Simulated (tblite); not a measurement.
CH₁₃NOSi₅.
Cartesian coordinates in Å at the GFN2-xTB level; atoms count from 1:
```
atom  x, y, z in Å
C1     2.9657   -1.4904    0.1731
Si2    2.1499    0.1934   -0.1694
Si3    0.1747    0.3548    0.9863
O4    -0.1274    1.9508    1.1772
Si5   -1.4468    2.7561    0.6339
Si6   -2.4386    0.9524   -0.3792
N7    -1.2127   -0.2177    0.0748
Si8   -1.3540   -1.8825   -0.3922
H9     2.3305   -2.3105   -0.1505
H10    3.9135   -1.5850   -0.3474
H11    3.1616   -1.6293    1.2332
H12    2.0342    0.3241   -1.6385
H13    3.1360    1.2246    0.2087
H14    0.0324   -0.1948    2.3436
H15   -2.0550    3.3346    1.8359
H16   -0.8848    3.8285   -0.1932
H17   -3.7268    0.4671    0.1402
H18   -2.5227    0.9357   -1.8493
H19   -0.2968   -2.6061    0.3169
H20   -2.6733   -2.3864   -0.0078
H21   -1.1687   -2.0023   -1.8422
```

Method: GFN2-xTB as coded in tblite; computed harmonic values from a numerical Hessian at the method's own geometry, unscaled. The method is semi-empirical: single wavenumbers can be off by several per cent or more. Modes of hydrogen on silicon can be 10 to 20 % off. One conformer, not necessarily the lowest. The optimisation stopped once no atom felt more than 0.01 eV/Å.

Lowest wavenumbers of the output (negative numbers stand for imaginary wavenumbers):
```
mode    cm-1
  1     -21.7
  2      32.8
  3      52.6
  4      72.6
  5      96.0
  6     129.8
  7     138.1
  8     163.2
```

Question: Is this structure a minimum?

Answer: Not by this Hessian. 1 mode is imaginary beyond 20i (22i cm⁻¹), so at this level the point lies at or near a first-order saddle. The curvature is small, so loose convergence or finite differences may be the whole cause.

Question: Which atoms move in the imaginary mode?

Answer: 22i: C1 (Si-methyl carbon) 31 %, H21 (Si–H hydrogen) 15 %. These are shares of the mass-weighted motion.

Question: What is the remedy?

Answer: Step along that mode in both directions, optimise again with tighter thresholds and repeat the frequencies. The zero-point energy of this point (80.8 kcal/mol) counts the 56 real modes alone, and thermal corrections from it aren't those of a minimum.

The GFN2-xTB harmonic vibrations run behind this (21 atoms in its input) needed 1.6 s of wall time on one thread of Arm Neoverse V1, with a peak memory of 0.18 GiB. The host was shared, so the time is rough.
